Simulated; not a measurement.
# Reading a saddle point

A first-order saddle point of C$_{2}$H$_{8}$OSi, singlet, PBE0-D4/def2-TZVP, with one imaginary mode of 1465i cm⁻¹:

```csv
atom,x (Å),y (Å),z (Å)
Si1,-0.9137,0.5251,0.3106
O2,0.2730,-0.9382,0.4474
C3,1.5328,-0.7030,1.0583
H4,-0.6863,-0.8216,1.2243
H5,0.0502,1.6716,0.4594
C6,-1.3874,0.5360,-1.5058
H7,2.1474,-0.0973,0.3868
H8,1.4170,-0.1642,2.0055
H9,2.0201,-1.6609,1.2472
H10,-2.0095,-0.3216,-1.7657
H11,-1.9520,1.4452,-1.7342
H12,-0.4916,0.5288,-2.1339
```

Program: an electronic-structure code. Basis: def2-TZVPP and def2-QZVPP. Cores are frozen in the correlated methods. Extrapolation: Hartree–Fock as exp(−7.88 √X), correlation as X^−2.97.

Problem. Which contacts change along the imaginary mode, and what lies on either side? (Judge from chemistry; the calculation decides.)

Solution. By the calculation: The step is C₂H₈OSi (CO[SiH2]C) → CH₄Si ([CH3][SiH]) + CH₄O ([CH3][OH]) (still joined by a long Si–O bond), with the molecules in contact on both sides. Shortening one way: O2–H4; lengthening the same way: Si1–O2, Si1–H4.
```json
{"pair": "O2–H4", "one side (Å)": "2.57", "saddle (Å)": "1.24", "other side (Å)": "0.96"}
{"pair": "Si1–O2", "one side (Å)": "1.65", "saddle (Å)": "1.89", "other side (Å)": "2.02"}
{"pair": "Si1–H4", "one side (Å)": "1.49", "saddle (Å)": "1.64", "other side (Å)": "2.47"}
```

Problem. Which side is lower, and how far does the saddle lie above each? (To be estimated.)

Solution. By the calculation: The side with Si1–O2, Si1–H4 short is lower by 255.2 kJ/mol; the saddle lies 337.1 kJ/mol above it and 81.9 kJ/mol above the other (CCSD(T) at an estimated basis limit (MP2 extrapolated from triple and quadruple zeta, plus CCSD(T) − MP2 in triple zeta); electronic energies).

No T1 diagnostic of these runs exceeds 0.014. The restricted Hartree–Fock reference is unstable towards an unrestricted one at one or more of these structures.

Losses and insertions of silylenes and their heavier kin drive the gas-phase chemistry of silicon and germanium vapour deposition.

Labels in which every atom is bracketed show which atoms are joined, not bond orders.

For scale, one of the runs: CCSD(T)/def2-TZVPP, 247 basis functions, launched by `dft run in.yaml --threads 4 --pin off --events-out ev --progress --plain --max-ram 9574MiB`. Hardware: 4 CPU threads of an Arm Neoverse V1, shared host. Wall time 110 s; peak host memory 5.1 GiB.
